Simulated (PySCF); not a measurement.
SMILES O=S(=O)(O)[C@H]1CS1, C₂H₄O₃S₂

Cartesian coordinates in Å; atom numbers follow the order of the lines, from 1:
```xyz
11

O     1.645    1.357   -1.064
S     0.921    0.682   -0.037
O     0.487    1.398    1.112
O     1.831   -0.571    0.431
C    -0.462   -0.235   -0.719
C    -1.552   -0.489    0.241
S    -1.882    0.806   -0.958
H     2.730   -0.481    0.107
H    -0.183   -0.933   -1.494
H    -2.141   -1.390    0.141
H    -1.390   -0.142    1.254
```

The calculation used GIAO B97-2/pcSseg-1 magnetisability, rotational g tensor and spin-rotation constants, non-relativistic, gas phase in PySCF 2.14.0. Geometry: GFN2-xTB.

**Question.** How diamagnetic is it, and how anisotropic?

**Answer.** Isotropic -1289 × 10⁻³⁰ J/T², or -77.6 × 10⁻⁶ cm³/mol; principal values -1411, -1256, -1201 × 10⁻³⁰ J/T², anisotropy 189 × 10⁻³⁰ J/T² (root of half the summed squared differences of the principal values). The susceptibility is in cgs units.

**Question.** Split it along the inertial axes a, b, c into diamagnetic and paramagnetic parts about the centre of mass, with the quadrupole moment.

**Answer.** 
```csv
axis,χ (10⁻⁶ cm³/mol),diamagnetic (10⁻⁶ cm³/mol),paramagnetic (10⁻⁶ cm³/mol),summed x² of all electrons (Å²),quadrupole Θ (D Å)
a,-77.8,-412.4,334.6,165.5,+7.01
b,-75.4,-877.6,802.2,55.9,-4.31
c,-79.8,-939.3,859.6,41.3,-2.69
```
Anisotropies 2χaa − χbb − χcc = -0.5 and 2χbb − χaa − χcc = +6.8 × 10⁻⁶ cm³/mol. Θ is traceless in Buckingham's convention.

**Question.** And the rotational g tensor?

**Answer.** 
| axis | rotational constant (GHz) | g | nuclear part | electronic part |
| --- | --- | --- | --- | --- |
| a | 3.7239 | -0.0370 | 0.5484 | -0.5854 |
| b | 1.4365 | -0.0114 | 0.5300 | -0.5414 |
| c | 1.3339 | -0.0085 | 0.5302 | -0.5387 |

Asymmetric top; isotopes 12C, 1H, 16O, 32S; no vibrational averaging.

Timing: the PySCF run behind this (11 atoms in its input) needed 19 s (wall time) on one thread of Arm Neoverse V1, with a peak memory of 0.72 GiB. The host was shared with other jobs, which can slow a run.
